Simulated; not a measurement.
Strength of the B–S bond: B(CH3)(SH)2 → B(CH3)(SH) + HS

Species: B(CH3)(SH)2, singlet; B(CH3)(SH), doublet; HS, doublet. 

Shapes, held fixed at every level: PBE0-D4/def2-TZVP. Flexible molecules stand in one conformer, not always the lowest. Programs: an electronic-structure code. Electronic energies: no zero-point or thermal term.

Problem. Estimate ΔE of this reaction.

Solution. The highest level, CCSD(T)/CBS estimate, gives ΔE = +452.3 kJ/mol; the levels span +321.5 to +457.4. The column of differences is taken from that level and isn't an error. Hartree–Fock misses the correlation of the pair that is broken and comes out low. No measured value is set beside it here. Open shells run unrestricted unless RO is named. The CBS estimate extrapolates MP2 from def2-TZVPP and def2-QZVPP and adds CCSD(T) − MP2 in the triple-zeta set, cores frozen. Core time is wall time times threads, on shared x86 and Arm servers, and rough.

```
               level                    kind  ΔE (kJ/mol)  less CCSD(T)/CBS estimate core time (sum over the molecules)
       HF/def2-TZVPP            Hartree–Fock       +321.5                     -130.8                                  –
   PBE-D4/def2-TZVPP                     GGA       +448.8                       -3.5                               18 s
 B3LYP-D4/def2-TZVPP           global hybrid       +433.1                      -19.2                               34 s
  wB97M-V/def2-TZVPP  range-separated hybrid       +457.4                       +5.1                               64 s
   B2PLYP/def2-TZVPP           double hybrid       +433.6                      -18.7                               35 s
  CCSD(T)/def2-TZVPP   coupled cluster or CI       +439.9                      -12.4                               86 s
CCSD(T)/CBS estimate   coupled cluster or CI       +452.3                        0.0                            2.4 min
```

Run times: 17 of the runs behind this (inputs of 2 to 9 atoms) took 0.86 to 55 s of wall time each (median 3.9 s), on 2 threads of AMD EPYC 7R13 (where recorded), plus one NVIDIA H100 GPU for one of the runs. For example: PBE-D4/def2-TZVPP single point (3 runs, 2 to 9 atoms), 0.97 to 6 s each on 2 threads; PBE0-D4/def2-TZVP vibrational analysis (2 runs, 2 to 7 atoms), 3.9 to 55 s each on 2 threads. The times give a sense of scale, and aren't a controlled comparison. Some hosts and some GPUs were shared with other jobs. The program was a development build.
